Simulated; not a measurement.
The numbers below are computed, except where a source is named.
Species: Fm V. Configuration: [Rn] 5f10. Code: a radial shooting solver on a logarithmic mesh with Libxc functionals. Model: scalar-relativistic Kohn-Sham, LDA (Slater exchange, VWN5 correlation), spin-polarised, spherical densities, finite nucleus; open shells are filled with parallel spins first (spin-orbit coupling, left out, can overturn this in heavy ions); Fermi nuclear charge, rms radius 5.89 fm (estimated from 0.836 A^(1/3) + 0.57 fm).

Normalised radial functions P(r) = r R(r), r in bohr:

r            6p up  5f down
0.0009116   0.0029   0.0000
0.001438    0.0058   0.0000
0.002269    0.0118   0.0000
0.003552    0.0232   0.0000
0.005604    0.0449   0.0000
0.008841    0.0823   0.0002
0.01384     0.1352   0.0008
0.02183     0.1847   0.0037
0.03417     0.1650   0.0160
0.05392    -0.0076   0.0615
0.08507    -0.2394   0.1905
0.1331     -0.1213   0.4225
0.2101      0.3247   0.5679
0.3314      0.0538   0.1832
0.5188     -0.5249  -0.6490
0.8185      0.1983  -1.0704
1.281       0.9690  -0.7661
2.021       0.6096  -0.3036
3.189       0.1127  -0.0574
4.991       0.0045  -0.0034

6p up: eigenvalue -68.601 eV, 4 radial nodes at r = 0.0532, 0.151, 0.342, 0.757 bohr, <r> = 1.50 bohr, 90 % of the charge inside 2.14 bohr. 5f down: eigenvalue -50.509 eV, 1 radial node at r = 0.369 bohr, <r> = 1.03 bohr, 90 % of the charge inside 1.62 bohr.

Time and hardware: the run behind this took 0.33 s of wall time on one thread (processor not recorded).
